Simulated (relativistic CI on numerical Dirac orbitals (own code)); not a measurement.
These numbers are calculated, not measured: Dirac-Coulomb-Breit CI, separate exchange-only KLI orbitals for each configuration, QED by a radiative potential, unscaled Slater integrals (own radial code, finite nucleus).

The strongest absorption lines from the ground level of an ion, among the configurations computed and to levels below about 6420 eV (vacuum wavelength in nm, gf): 0.20433 (5.6), 0.20487 (5.5), 0.20488 (7.1), 0.20561 (1.5), 0.20571 (1.6), 0.23966 (1.3), 0.24120 (1.5), 1.0737 (0.7).

(1) Which ion is it?
A. Cn LXXXIV
B. Db LXXIX
C. Cn LXXXVI
D. Cn LXXXVIII

Results:

(1) C. Cn LXXXVI has 27 electrons and the ground level 3s2.3p6.3d9 2D_5/2; the strongest line goes to 3s2.3p6.3d8.4f 2D°_5/2. The pattern of lines fixes the number of electrons, and along that sequence the line energies rise steadily with the charge (about as its square where n changes within one kind of shell, about linearly where n is kept but much faster in heavy ions where fine structure, which grows about as Z⁴, sets the gap, and irregularly where shells cross), which fixes Z. Configurations outside the model, such as inner-shell arrays, can give stronger lines. At this charge energies of transitions that change n are usually good to better than 1 %, and those within a shell (Δn = 0) to a few per cent.

LS names give the leading component of a level, which can be under half, so a name can repeat, a term be missing and a line seem to break the LS rules.

The calculation behind this took 1 s of wall time on one thread (processor not recorded).
